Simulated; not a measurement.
**Nudged elastic band run: CH3AlBF**

input.yaml

```yaml
crystal:
  periodic: [false, false, false]
  atoms:
    - { symbol: F, position_ang: [-0.993948, -1.88148, 1.632029] }
    - { symbol: Al, position_ang: [-0.557664, -1.318908, 0.137506] }
    - { symbol: B, position_ang: [0.168017, 0.017133, -1.121706] }
    - { symbol: C, position_ang: [0.290531, 0.714419, 0.159489] }
    - { symbol: H, position_ang: [0.422803, 0.268861, -2.253046] }
    - { symbol: H, position_ang: [0.024713, 0.403272, 1.18518] }
    - { symbol: H, position_ang: [0.706848, 1.728803, 0.214847] }
basis:
  gaussian: { orbitals: "6-31G*" }
hamiltonian:
  xc: r2scan
  dispersion: d4
neb:
  order_check: false
  images: 7
  f_tol: 0.05
  max_iterations: 60
  final_atoms:
    - { symbol: F, position_ang: [-1.14654702, -2.6219233, 0.41444646] }
    - { symbol: Al, position_ang: [-0.53288645, -1.50424961, -0.64702597] }
    - { symbol: B, position_ang: [0.12058149, 0.30147517, 0.13567313] }
    - { symbol: C, position_ang: [0.57428227, 1.53368576, 0.61288255] }
    - { symbol: H, position_ang: [-0.48840818, -1.88889596, -2.18565815] }
    - { symbol: H, position_ang: [0.9907606, 2.29990721, -0.04357487] }
    - { symbol: H, position_ang: [0.54351729, 1.81210073, 1.66755584] }
  initial_path:
    images:
      - { positions_ang: [[-0.993948, -1.88148, 1.632029], [-0.557664, -1.318908, 0.137506], [0.168017, 0.017133, -1.121706], [0.290531, 0.714419, 0.159489], [0.422803, 0.268861, -2.253046], [0.024713, 0.403272, 1.18518], [0.706848, 1.728803, 0.214847]] }
      - { positions_ang: [[-0.91939808, -2.04602196, 1.42188108], [-0.48025936, -1.20589918, 0.15235157], [0.18794581, 0.17695327, -1.15104254], [0.298986, 0.77122718, 0.21143063], [0.24267799, -0.05808122, -2.09335636], [-0.11998846, 0.71554801, 1.05439887], [0.85133609, 1.5783739, 0.35863574]] }
      - { positions_ang: [[-0.84484817, -2.21056391, 1.21173317], [-0.40285471, -1.09289037, 0.16719715], [0.20787463, 0.33677355, -1.18037909], [0.307441, 0.82803536, 0.26337227], [0.06255299, -0.38502345, -1.93366672], [-0.26468991, 1.02782402, 0.92361775], [0.99582418, 1.4279448, 0.50242448]] }
      - { positions_ang: [[-0.77029825, -2.37510587, 1.00158525], [-0.32545007, -0.97988155, 0.18204272], [0.22780344, 0.49659382, -1.20971563], [0.315896, 0.88484355, 0.3153139], [-0.11757202, -0.71196567, -1.77397709], [-0.40939137, 1.34010003, 0.79283662], [1.14031226, 1.27751569, 0.64621322]] }
      - { positions_ang: [[-0.69574833, -2.53964782, 0.79143734], [-0.24804542, -0.86687274, 0.19688829], [0.24773225, 0.65641409, -1.23905217], [0.324351, 0.94165173, 0.36725554], [-0.29769702, -1.03890789, -1.61428745], [-0.55409282, 1.65237604, 0.66205549], [1.28480035, 1.12708659, 0.79000196]] }
      - { positions_ang: [[-0.808448, -2.56021669, 0.69718962], [-0.31925568, -1.02621696, -0.01409027], [0.21594456, 0.56767936, -0.89537085], [0.38683382, 1.08966024, 0.42866229], [-0.34537481, -1.25140491, -1.75713012], [-0.16787947, 1.81425883, 0.4856479], [1.09947959, 1.29834013, 1.00939043]] }
      - { positions_ang: [[-0.92114768, -2.58078556, 0.6029419], [-0.39046594, -1.18556118, -0.22506884], [0.18415687, 0.47894463, -0.55168952], [0.44931663, 1.23766875, 0.49006905], [-0.3930526, -1.46390193, -1.8999728], [0.21833389, 1.97614163, 0.30924031], [0.91415882, 1.46959366, 1.2287789]] }
      - { positions_ang: [[-1.03384735, -2.60135443, 0.50869418], [-0.46167619, -1.34490539, -0.43604741], [0.15236918, 0.3902099, -0.2080082], [0.51179945, 1.38567725, 0.5514758], [-0.44073039, -1.67639894, -2.04281547], [0.60454724, 2.13802442, 0.13283272], [0.72883806, 1.6408472, 1.44816737]] }
      - { positions_ang: [[-1.14654702, -2.6219233, 0.41444646], [-0.53288645, -1.50424961, -0.64702597], [0.12058149, 0.30147517, 0.13567313], [0.57428227, 1.53368576, 0.61288255], [-0.48840818, -1.88889596, -2.18565815], [0.9907606, 2.29990721, -0.04357487], [0.54351729, 1.81210073, 1.66755584]] }
```

Run as:

```bash
$ dft run input.yaml --threads 2 --pin off --max-ram 3072MiB --backend cpu --events-out ev --progress --plain --runs-dir out
```

Output, in part (warnings, iteration lines):

```
NEB end point (image 0): max|allowed force component| = 1.167e-2 eV/Å (the criterion of neb.relax_end_points is 1.000e-2)
NEB end point (image 8): max|allowed force component| = 1.238e-2 eV/Å (the criterion of neb.relax_end_points is 1.000e-2)
NEB iter   1: max|band force component| = 2.427e1 eV/Å  barrier→ = 8.3090 eV  barrier← = 7.9886 eV  Δτ_max = 0.2000 Å  (365 SCF iters)
NEB iter   2: max|band force component| = 2.876e0 eV/Å  barrier→ = 3.5169 eV  barrier← = 3.1965 eV  Δτ_max = 0.2000 Å  (253 SCF iters)
NEB iter   3: max|band force component| = 1.928e0 eV/Å  barrier→ = 2.7093 eV  barrier← = 2.3890 eV  Δτ_max = 0.2000 Å  (230 SCF iters)
NEB iter   4: max|band force component| = 1.128e0 eV/Å  barrier→ = 2.7080 eV  barrier← = 2.3877 eV  Δτ_max = 0.1974 Å  (230 SCF iters)
NEB iter   5: max|band force component| = 8.463e-1 eV/Å  barrier→ = 2.6006 eV  barrier← = 2.2802 eV  Δτ_max = 0.2000 Å  (236 SCF iters)
NEB iter   6: max|band force component| = 1.071e0 eV/Å  barrier→ = 2.2765 eV  barrier← = 1.9561 eV  Δτ_max = 0.1014 Å  (224 SCF iters)
NEB iter   7: max|band force component| = 8.819e-1 eV/Å  barrier→ = 2.0769 eV  barrier← = 1.7565 eV  Δτ_max = 0.1000 Å  (204 SCF iters)
NEB iter   8: max|band force component| = 6.737e-1 eV/Å  barrier→ = 1.9539 eV  barrier← = 1.6335 eV  Δτ_max = 0.1999 Å  (205 SCF iters)
NEB iter   9: max|band force component| = 5.268e-1 eV/Å  barrier→ = 2.0515 eV  barrier← = 1.7311 eV  Δτ_max = 0.1998 Å  (216 SCF iters)
NEB iter  10: max|band force component| = 5.977e-1 eV/Å  barrier→ = 2.0846 eV  barrier← = 1.7643 eV  Δτ_max = 0.1012 Å  (221 SCF iters)
NEB iter  11: max|band force component| = 8.289e-1 eV/Å  barrier→ = 2.0801 eV  barrier← = 1.7597 eV  Δτ_max = 0.0499 Å  (207 SCF iters)
NEB iter  12: max|band force component| = 5.112e-1 eV/Å  barrier→ = 2.0594 eV  barrier← = 1.7391 eV  Δτ_max = 0.1006 Å  (211 SCF iters)
NEB iter  13: max|band force component| = 1.456e0 eV/Å  barrier→ = 2.0313 eV  barrier← = 1.7109 eV  CI = image 2  Δτ_max = 0.1086 Å  (205 SCF iters)
NEB iter  14: max|band force component| = 1.327e0 eV/Å  barrier→ = 2.0780 eV  barrier← = 1.7577 eV  CI = image 2  Δτ_max = 0.1002 Å  (208 SCF iters)
NEB iter  15: max|band force component| = 1.047e0 eV/Å  barrier→ = 2.2094 eV  barrier← = 1.8890 eV  CI = image 2  Δτ_max = 0.2000 Å  (215 SCF iters)
NEB iter  16: max|band force component| = 1.267e0 eV/Å  barrier→ = 2.4418 eV  barrier← = 2.1215 eV  CI = image 2  Δτ_max = 0.1019 Å  (219 SCF iters)
NEB iter  17: max|band force component| = 1.068e0 eV/Å  barrier→ = 2.3962 eV  barrier← = 2.0759 eV  CI = image 2  Δτ_max = 0.0999 Å  (212 SCF iters)
NEB iter  18: max|band force component| = 5.619e-1 eV/Å  barrier→ = 2.3130 eV  barrier← = 1.9927 eV  CI = image 2  Δτ_max = 0.1946 Å  (207 SCF iters)
NEB iter  19: max|band force component| = 1.667e0 eV/Å  barrier→ = 2.3097 eV  barrier← = 1.9894 eV  CI = image 2  Δτ_max = 0.1025 Å  (216 SCF iters)
NEB iter  20: max|band force component| = 6.320e-1 eV/Å  barrier→ = 2.3009 eV  barrier← = 1.9805 eV  CI = image 2  Δτ_max = 0.2000 Å  (209 SCF iters)
NEB iter  21: max|band force component| = 9.981e-1 eV/Å  barrier→ = 2.2956 eV  barrier← = 1.9752 eV  CI = image 2  Δτ_max = 0.1018 Å  (226 SCF iters)
NEB iter  22: max|band force component| = 9.987e-1 eV/Å  barrier→ = 2.2937 eV  barrier← = 1.9733 eV  CI = image 2  Δτ_max = 0.0510 Å  (208 SCF iters)
NEB iter  23: max|band force component| = 4.689e-1 eV/Å  barrier→ = 2.2921 eV  barrier← = 1.9717 eV  CI = image 2  Δτ_max = 0.1050 Å  (211 SCF iters)
NEB iter  24: max|band force component| = 6.097e-1 eV/Å  barrier→ = 2.2908 eV  barrier← = 1.9705 eV  CI = image 2  Δτ_max = 0.1052 Å  (207 SCF iters)
NEB iter  25: max|band force component| = 2.314e0 eV/Å  barrier→ = 2.2901 eV  barrier← = 1.9698 eV  CI = image 2  Δτ_max = 0.0510 Å  (206 SCF iters)
NEB iter  26: max|band force component| = 4.783e-1 eV/Å  barrier→ = 2.2899 eV  barrier← = 1.9695 eV  CI = image 2  Δτ_max = 0.1043 Å  (205 SCF iters)
NEB iter  27: max|band force component| = 4.277e-1 eV/Å  barrier→ = 2.2898 eV  barrier← = 1.9694 eV  CI = image 2  Δτ_max = 0.1022 Å  (203 SCF iters)
NEB iter  28: max|band force component| = 5.946e-1 eV/Å  barrier→ = 2.2897 eV  barrier← = 1.9694 eV  CI = image 2  Δτ_max = 0.0508 Å  (194 SCF iters)
NEB iter  29: max|band force component| = 5.107e-1 eV/Å  barrier→ = 2.2897 eV  barrier← = 1.9694 eV  CI = image 2  Δτ_max = 0.1029 Å  (195 SCF iters)
NEB iter  30: max|band force component| = 5.142e-1 eV/Å  barrier→ = 2.2897 eV  barrier← = 1.9694 eV  CI = image 2  Δτ_max = 0.0505 Å  (189 SCF iters)
NEB iter  31: max|band force component| = 3.817e-1 eV/Å  barrier→ = 2.2897 eV  barrier← = 1.9694 eV  CI = image 2  Δτ_max = 0.1025 Å  (186 SCF iters)
NEB iter  32: max|band force component| = 8.481e-1 eV/Å  barrier→ = 2.2897 eV  barrier← = 1.9694 eV  CI = image 2  Δτ_max = 0.0507 Å  (184 SCF iters)
NEB iter  33: max|band force component| = 2.618e-1 eV/Å  barrier→ = 2.2897 eV  barrier← = 1.9694 eV  CI = image 2  Δτ_max = 0.1014 Å  (187 SCF iters)
NEB iter  34: max|band force component| = 2.763e-1 eV/Å  barrier→ = 2.2897 eV  barrier← = 1.9694 eV  CI = image 2  Δτ_max = 0.0996 Å  (182 SCF iters)
NEB iter  35: max|band force component| = 3.020e-1 eV/Å  barrier→ = 2.2897 eV  barrier← = 1.9694 eV  CI = image 2  Δτ_max = 0.0504 Å  (183 SCF iters)
NEB iter  36: max|band force component| = 2.671e-1 eV/Å  barrier→ = 2.2897 eV  barrier← = 1.9694 eV  CI = image 2  Δτ_max = 0.0507 Å  (179 SCF iters)
NEB iter  37: max|band force component| = 2.280e-1 eV/Å  barrier→ = 2.2897 eV  barrier← = 1.9694 eV  CI = image 2  Δτ_max = 0.0252 Å  (187 SCF iters)
NEB iter  38: max|band force component| = 2.076e-1 eV/Å  barrier→ = 2.2897 eV  barrier← = 1.9694 eV  CI = image 2  Δτ_max = 0.0251 Å  (189 SCF iters)
NEB iter  39: max|band force component| = 2.427e-1 eV/Å  barrier→ = 2.2897 eV  barrier← = 1.9694 eV  CI = image 2  Δτ_max = 0.0250 Å  (189 SCF iters)
NEB iter  40: max|band force component| = 2.409e-1 eV/Å  barrier→ = 2.2897 eV  barrier← = 1.9694 eV  CI = image 2  Δτ_max = 0.0501 Å  (189 SCF iters)
NEB iter  41: max|band force component| = 2.940e-1 eV/Å  barrier→ = 2.2897 eV  barrier← = 1.9694 eV  CI = image 2  Δτ_max = 0.0250 Å  (186 SCF iters)
NEB iter  42: max|band force component| = 1.470e-1 eV/Å  barrier→ = 2.2897 eV  barrier← = 1.9694 eV  CI = image 2  Δτ_max = 0.0498 Å  (182 SCF iters)
NEB iter  43: max|band force component| = 1.610e-1 eV/Å  barrier→ = 2.2897 eV  barrier← = 1.9694 eV  CI = image 2  Δτ_max = 0.0251 Å  (180 SCF iters)
NEB iter  44: max|band force component| = 2.703e-1 eV/Å  barrier→ = 2.2897 eV  barrier← = 1.9694 eV  CI = image 2  Δτ_max = 0.0126 Å  (177 SCF iters)
NEB iter  45: max|band force component| = 1.557e-1 eV/Å  barrier→ = 2.2897 eV  barrier← = 1.9694 eV  CI = image 2  Δτ_max = 0.0252 Å  (179 SCF iters)
NEB iter  46: max|band force component| = 1.304e-1 eV/Å  barrier→ = 2.2897 eV  barrier← = 1.9694 eV  CI = image 2  Δτ_max = 0.0251 Å  (174 SCF iters)
NEB iter  47: max|band force component| = 2.259e-1 eV/Å  barrier→ = 2.2897 eV  barrier← = 1.9694 eV  CI = image 2  Δτ_max = 0.0126 Å  (178 SCF iters)
NEB iter  48: max|band force component| = 1.790e-1 eV/Å  barrier→ = 2.2897 eV  barrier← = 1.9694 eV  CI = image 2  Δτ_max = 0.0251 Å  (178 SCF iters)
NEB iter  49: max|band force component| = 1.240e-1 eV/Å  barrier→ = 2.2897 eV  barrier← = 1.9694 eV  CI = image 2  Δτ_max = 0.0507 Å  (176 SCF iters)
NEB iter  50: max|band force component| = 1.946e-1 eV/Å  barrier→ = 2.2897 eV  barrier← = 1.9694 eV  CI = image 2  Δτ_max = 0.0252 Å  (177 SCF iters)
NEB iter  51: max|band force component| = 1.075e-1 eV/Å  barrier→ = 2.2897 eV  barrier← = 1.9694 eV  CI = image 2  Δτ_max = 0.0502 Å  (171 SCF iters)
NEB iter  52: max|band force component| = 6.250e-1 eV/Å  barrier→ = 2.2897 eV  barrier← = 1.9694 eV  CI = image 2  Δτ_max = 0.0253 Å  (174 SCF iters)
NEB iter  53: max|band force component| = 1.329e-1 eV/Å  barrier→ = 2.2897 eV  barrier← = 1.9694 eV  CI = image 2  Δτ_max = 0.0499 Å  (173 SCF iters)
NEB iter  54: max|band force component| = 1.856e-1 eV/Å  barrier→ = 2.2897 eV  barrier← = 1.9694 eV  CI = image 2  Δτ_max = 0.0250 Å  (169 SCF iters)
NEB iter  55: max|band force component| = 1.006e-1 eV/Å  barrier→ = 2.2897 eV  barrier← = 1.9694 eV  CI = image 2  Δτ_max = 0.0499 Å  (177 SCF iters)
NEB iter  56: max|band force component| = 1.212e-1 eV/Å  barrier→ = 2.2897 eV  barrier← = 1.9694 eV  CI = image 2  Δτ_max = 0.0492 Å  (179 SCF iters)
NEB iter  57: max|band force component| = 1.718e-1 eV/Å  barrier→ = 2.2897 eV  barrier← = 1.9694 eV  CI = image 2  Δτ_max = 0.0241 Å  (166 SCF iters)
NEB iter  58: max|band force component| = 1.730e-1 eV/Å  barrier→ = 2.2897 eV  barrier← = 1.9694 eV  CI = image 2  Δτ_max = 0.0122 Å  (180 SCF iters)
NEB iter  59: max|band force component| = 1.401e-1 eV/Å  barrier→ = 2.2897 eV  barrier← = 1.9694 eV  CI = image 2  Δτ_max = 0.0234 Å  (181 SCF iters)
NEB iter  60: max|band force component| = 1.548e-1 eV/Å  barrier→ = 2.2897 eV  barrier← = 1.9694 eV  CI = image 2  Δτ_max = 0.0251 Å  (172 SCF iters)
Error: NEB band did not converge after 60 iterations: max|band force component| = 1.55e-1 eV/Å (threshold 5.0e-2); raise `neb.max_iterations` in a new run, which can start from the last band evaluated (`neb.initial_path`, with `crystal.atoms` and `neb.final_atoms` set to its first and last images), …
```

It did not converge within its limit. The band didn't meet its force threshold, so its energies are provisional: the largest band force was still 0.15 eV/Å, and over the last iterations the top stayed at 2.29 eV. The orbitals stay closed-shell, which can raise the energy where a bond breaks towards radicals; this wasn't checked here.

Final band (atoms are numbered from 1 in the order of the input):

```tsv
image	path coordinate (Å)	energy (eV)	Al2–C4 (Å)	B3–H5 (Å)	Al2–H5 (Å)
0	0.00	0.00	2.20	1.19	3.03
1	1.50	0.32	2.55	1.18	2.76
2	2.99	2.29	2.18	1.37	1.75
3	4.58	0.92	2.45	2.92	1.58
4	6.16	0.46	3.32	3.17	1.58
5	7.75	0.50	3.49	3.29	1.59
6	9.34	0.40	3.43	3.18	1.59
7	10.88	0.50	3.49	3.29	1.59
8	12.43	0.32	3.47	3.25	1.59
```

Run time: 7.4 min on 2 threads of Intel(R) Xeon(R) Platinum 8488C (Sapphire Rapids), on a shared host, peak memory 0.15 GiB.
